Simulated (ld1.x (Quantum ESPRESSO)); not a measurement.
neptunium: excitation energies, all-electron against TM

* Element: neptunium
* Generator: ld1.x (Quantum ESPRESSO) 7.5
* Type: norm-conserving Troullier–Martins (Kleinman–Bylander form)
* Functional: LDA (PZ)
* Relativity: scalar-relativistic
* Frozen core: [Xe] 4f14 5d10
* Valence charge: 15
* Reference configuration: 5f4 6s2 6p6 6d1 7s2 7p0
* Partial waves: 6s (bound): rc 1.95 bohr; 6p (bound): rc 2.50 bohr; 6d (bound): rc 4.20 bohr; 5f (bound): rc 1.85 bohr
* Local potential: all-electron potential smoothed inside 3.80 bohr (lloc = -1)
* Core correction: a·sin(br)/r model core inside 1.85 bohr

Occupied shells without a wave of their own: 7s. They enter only through the test configuration that unscreens the potential, and ld1.x also counts them in the model core charge.

Energies are relative to the spin-unpolarised reference configuration 5f4 6s2 6p6 6d1 7s2 7p0; without spin polarisation the order of configurations can differ from experiment. Spin-polarised rows fill each open shell by Hund’s rule, majority spin first.

ld1.x takes every shell without a wave as core, so the model core holds the 7s electrons as well and exchange and correlation see them twice. This cancels in the reference configuration, but the file is broken for other ones, and its errors say nothing about a proper core correction.

| valence configuration | charge | ΔE all-electron (eV) | error AE − PS (meV) |
| --- | --- | --- | --- |
| 5f4 6s2 6p6 6d1 7s1 7p0 | +1 | 7.048 | +792 |
| 5f4 6s2 6p6 6d1 7s0 7p0 | +2 | 19.605 | +1700 |
| 5f4 6s2 6p6 6d0 7s0 7p0 | +3 | 38.180 | +1969 |
| 5f3 6s2 6p6 6d1 7s2 7p0 | +1 | 9.763 | +38 |
| 5f4 6s2 6p6 6d0 7s2 7p0 | +1 | 5.571 | +4.9 |
| 5f4 6s1 6p6 6d1 7s2 7p0 | +1 | 55.274 | -114 |
| 5f4 6s2 6p6 6d1 7s1 7p1 | 0 | 3.376 | +596 |
| 5f4 6s2 6p6 6d1 7s2 7p0 (spin-polarised) | 0 | -2.263 | +2012 |
| 5f4 6s2 6p6 6d1 7s1 7p0 (spin-polarised) | +1 | 4.204 | +2697 |

The potential misses its own reference levels by up to 0.7 eV.

The calculation behind this needed 3.2 s (wall time) on one thread (processor not recorded).
